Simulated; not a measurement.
Reactions of AlBFH4NO, SMILES `OB(F)[NH][AlH2]`.

Isolated molecules relaxed with PBE0-D4/def2-TZVP; ΔE leaves out vibrations. CCSD(T)/CBS adds triple-zeta CCSD(T) − MP2 to the extrapolated MP2 energy (def2 sets, frozen cores). This one scheme is used for every species. Functionals use def2-TZVPP. B3LYP here is the variant with VWN-RPA as its local correlation; programs differ in this. For Ge outer-core shells are correlated without core-valence functions, which leaves a few kJ/mol of doubt a bond. Scalar relativity is left out up to krypton. One conformer a species, not always the lowest.

```
                                                                           reaction  CCSD(T)/CBS(def2) (kcal/mol)
       `OB(F)[NH][AlH2]` + `O[SiH](O)[SiH3]` → `O[SiH]([SiH3])[O][AlH2]` + `NB(O)F`                         -14.2
                  `OB(F)[NH][AlH2]` + `NC[SiH2]N` → `NC[SiH2][NH][AlH2]` + `NB(O)F`                          -0.6
                          `OB(F)[NH][AlH2]` + `C=NCF` → `C=NB(O)F` + `FC[NH][AlH2]`                             ?
      `OB(F)[NH][AlH2]` + `F[SiH](F)[GeH3]` → `F[SiH](F)[AlH2]` + `OB(F)[NH][GeH3]`                          26.7
                 `OB(F)[NH][AlH2]` + `C=C[SiH2]S` → `C=C[SiH2][S][AlH2]` + `NB(O)F`                          -5.8
`OB(F)[NH][AlH2]` + `[AlH2][SiH2][SiH3]` → `OB(F)[SiH2][SiH3]` + `[AlH2][NH][AlH2]`                           6.6
          `OB(F)[NH][AlH2]` + `CC(=S)[SiH2]O` → `O[SiH2]B(O)F` + `CC(=S)[NH][AlH2]`                             ?
```

Question: Fill in the missing values. (Best estimate.)

Answer: The calculation gave: `OB(F)[NH][AlH2]` + `C=NCF` → `C=NB(O)F` + `FC[NH][AlH2]`: +13.6 kcal/mol; `OB(F)[NH][AlH2]` + `CC(=S)[SiH2]O` → `O[SiH2]B(O)F` + `CC(=S)[NH][AlH2]`: +30.3 kcal/mol.

Largest T1 diagnostic: 0.017, for `CC(=S)[NH][AlH2]`.

Wall-clock times of runs on species here (7 to 14 atoms): PBE0-D4/def2-TZVPP single point (20 runs), 1.2 to 7.5 s each on 2 to 4 threads; PBE0-D4/def2-TZVP vibrational analysis (14 runs), 43 s to 3.6 min each on 2 to 4 threads, plus one NVIDIA H100 GPU for one of the runs. They ran on various AMD EPYC, Arm Neoverse and Intel Xeon processors (where recorded). Some hosts and some GPUs were shared, and the program was a development build.
